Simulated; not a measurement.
System: sum formula BNH$_{2}$Br$_{2}$ (charge 0, singlet). SMILES: BrB(Br)N

Atoms: N1, B2, Br3, Br4, H5, H6. Bonds: N1-B2, N1-H5, N1-H6, B2-Br3, B2-Br4.

Optimised bond lengths (Å) and angles (degrees) at several levels: HF/def2-TZVP with the program; SVWN5/def2-TZVP with the program; PBE/def2-TZVP with the program; r2SCAN/def2-TZVP with the program; PBE0/def2-TZVP with the program; wB97X-V/def2-TZVP with the program; MP2/def2-TZVP with the program.

```
coordinate  HF/def2-TZVP  SVWN5/def2-TZVP  PBE/def2-TZVP  r2SCAN/def2-TZVP  PBE0/def2-TZVP  wB97X-V/def2-TZVP  MP2/def2-TZVP
----------  ------------  ---------------  -------------  ----------------  --------------  -----------------  -------------
N1-B2              1.374            1.379          1.391             1.384           1.381              1.385          1.386
N1-H5              0.993            1.018          1.015             1.007           1.006              1.007          1.008
B2-Br3             1.938            1.910          1.935             1.927           1.923              1.925          1.923
B2-N1-H5           122.4            122.2          122.4             122.4           122.4              122.3          122.3
H5-N1-H6           115.2            115.6          115.1             115.2           115.3              115.3          115.5
```
